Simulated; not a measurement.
Species: Mg. Configuration: [Ne] 3s2.

Method: non-relativistic Kohn-Sham, PBE, spin-polarised, spherical densities, point nucleus; computed with a radial shooting solver on a logarithmic mesh with Libxc functionals.

Energy parts (hartree):
part                      energy
total                 -199.95512
kinetic                199.59392
electron-nucleus      -479.03799
Hartree                 95.79423
exchange-correlation   -16.30528

Orbitals (lengths in bohr, moments of r in powers of bohr; r(max) is where P^2 peaks):
| orbital | occ. | eigenvalue (hartree) | r(max) | <1/r> | <r^4> |
|---|---|---|---|---|---|
| 1s | 2 | -46.20086 | 0.08538 | 11.59 | 0.001384 |
| 2s | 2 | -2.92348 | 0.5482 | 2.093 | 0.6644 |
| 2p | 6 | -1.71456 | 0.4792 | 1.954 | 0.8954 |
| 3s | 2 | -0.17268 | 2.559 | 0.4209 | 243.1 |

The highest occupied level is 3s at -4.699 eV. Virial ratio -V/T = 2.00181. Summed over all electrons, <r^2> = 28.27 bohr^2, which gives a Langevin (diamagnetic) susceptibility term of -22.4 x 10^-6 cm^3/mol. The electron density at the nucleus is 1097 e/bohr^3.

Timing: the calculation behind this took 0.2 s on one thread (processor not recorded).
